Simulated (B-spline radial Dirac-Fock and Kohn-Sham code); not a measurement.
**Muonic X-ray lines of ¹⁴²Nd**

Nucleus: ¹⁴²Nd, uniformly charged sphere, rms radius 4.9123 fm (measured, Angeli and Marinova 2013).

Input file task.json (cfg lists n, l and occupation; rrms is the nuclear radius in fm):

```json
{"items": [{
  "Z": 60,
  "q": 0,
  "cfg": [[1, 0, 2], [2, 0, 2], [2, 1, 6], [3, 0, 2], [3, 1, 6], [3, 2, 10], [4, 0, 2], [4, 1, 6], [4, 2, 10], [4, 3, 4], [5, 0, 2], [5, 1, 6], [6, 0, 2]],
  "A": 142,
  "rrms": 4.9123,
  "do": "muonic",
  "nuclei": [[142, 141.907729, 4.9123, "measured", "sphere"]]
}]}
```

Launch: `python xray2_run.py task.json out`

These are calculated numbers from a radial B-spline solver; the model is the Dirac equation of a negative muon with reduced mass in the field of a spherical finite nucleus, with the Uehling potential to all orders; nuclear polarisation, deformation, hyperfine structure, self-energy, higher-order vacuum polarisation, relativistic recoil and electron screening are left out. For strongly deformed nuclei the low levels mix with nuclear rotations, which this model lacks.

| transition | energy (keV) | point nucleus, no QED (keV) |
| --- | --- | --- |
| 2p3/2 → 1s1/2 | 4333 | 8097 |
| 2p1/2 → 1s1/2 | 4251 | 7959 |
| 3p3/2 → 1s1/2 | 5737 | 9515 |
| 3d5/2 → 2p3/2 | 1404 | 1430 |
| 3d3/2 → 2p1/2 | 1473 | 1556 |
| 4f7/2 → 3d5/2 | 498.8 | 496.1 |
| 4f5/2 → 3d3/2 | 508.6 | 505.9 |
| 5g9/2 → 4f7/2 | 229.7 | 228.8 |
| 6h11/2 → 5g9/2 | 124.4 | 124.1 |

The 2p fine-structure splitting is 81.47 keV, and 2s lies 505.7 keV above 2p1/2.
